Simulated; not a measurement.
HKO, charge +2, triplet, at the geometry of the source list (a state made from the parent by changing its charge; the spin is typed, not shown lowest); B3LYP/STO-3G.

Here is a job for the program.
Input:
```yaml
crystal:
  periodic: [false, false, false]
  atoms:
    - {symbol: K, position_ang: [-1.19540000, -0.72060000, -0.97020000]}
    - {symbol: O, position_ang: [0.41450000, -0.04720000, 0.31440000]}
    - {symbol: H, position_ang: [0.78090000, 0.76790000, 0.65580000]}
basis:
  gaussian:
    orbitals: STO-3G
hamiltonian:
  xc: b3lyp
total_charge: 2
magnetization: {spin_polarized: false, initial_magnetization: 2}
```

It wrote (shortened):

```
Functional definition: B3LYP
243 factors; integrals over basis functions are off by at most 1.5e-4 eV
mean field evaluation 1: about -18108.1184 eV, gradient 6.1e1 eV
mean field evaluation 2: about -18108.1331 eV, gradient 6.1e1 eV
mean field evaluation 4: about -18165.4992 eV, gradient 3.1e1 eV
mean field evaluation 8: about -18169.2563 eV, gradient 6.4e-1 eV
mean field evaluation 16: about -18169.2563 eV, gradient 6.2e-4 eV
mean field evaluation 32: about -18169.2563 eV, gradient 1.3e-3 eV
mean field evaluation 64: about -18169.2563 eV, gradient 1.1e-4 eV
mean field evaluation 96: about -18139.0719 eV, gradient 2.0e1 eV
mean field -18169.25628827 eV, -667.7078530296 hartree, gradient 2.2e-5 eV, S^2 2.000000; 3 other end points of the search recorded, 0 dependent functions left out
reference -18169.25646262 eV, -667.7078594370 hartree; 14, 12 occupied and 5, 7 virtual orbitals, 243 factors
Total energy: -18169.25646262 eV, -667.7078594370 hartree
```
